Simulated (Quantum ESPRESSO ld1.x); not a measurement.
Problem. Species: U3+. Configuration: [Xe] 4f14 5d10 5f3.25 6s1.75 6p6 (fractional occupations, a model configuration). Method: scalar-relativistic Kohn-Sham, revPBE, spin-unpolarised, spherical densities, point nucleus; computed with ld1.x of Quantum ESPRESSO 7.5. Some entries of the table are withheld. Estimate them.

orbital,occ.,eigenvalue (hartree),r(max) (bohr)
1s,2,-4267.93,0.008111
2s,2,-798.667,(1)
2p,6,-663.136,0.04127
3s,2,-202.265,0.1366
3p,6,(2),0.1395
3d,10,-132.177,0.1140
4s,2,-52.1626,0.3043
4p,6,-39.8874,0.3254
4d,10,-27.5742,0.3285
4f,14,(3),(4)
5s,2,-12.2251,0.6330
5p,6,(5),0.7038
5d,10,-4.46273,0.7965
6s,1.75,-2.58778,1.349
6p,6,-1.67159,1.608
5f,3.25,-0.94181,1.059
6d,0,-0.81633,2.190
7s,0,-0.80132,3.082

Solution. 
(1) 2s r(max) (bohr): 0.04825
(2) 3p eigenvalue (hartree): -164.663
(3) 4f eigenvalue (hartree): -14.5223
(4) 4f r(max) (bohr): 0.2856
(5) 5p eigenvalue (hartree): -8.43850

Timing: the calculation behind this took 0.85 s of wall time on one thread of Intel Xeon at 2.6 GHz. The host was shared with other jobs, which can slow a run.
